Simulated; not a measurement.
Fr, configuration [Rn] 7s(up 0.75, down 0.25) (fractional occupations, a model configuration). All-electron calculation, non-relativistic Kohn-Sham, BLYP, spin-polarised, spherical densities, point nucleus; relativity is left out, which matters for an element this heavy. Program: a radial shooting solver on a logarithmic mesh with Libxc functionals.

X-ray form factor f0, the Fourier transform of the density (f0(0) = 87):

sin(theta)/lambda (1/angstrom),f0 (electrons)
0.05,85.198
0.1,81.427
0.15,77.052
0.2,72.574
0.25,68.361
0.3,64.532
0.4,57.796
0.5,51.876
0.6,46.668
0.8,38.416
1,32.262
1.25,26.101
1.5,21.265
2,15.498

Cost: the calculation behind this needed 0.23 s on one thread (processor not recorded).
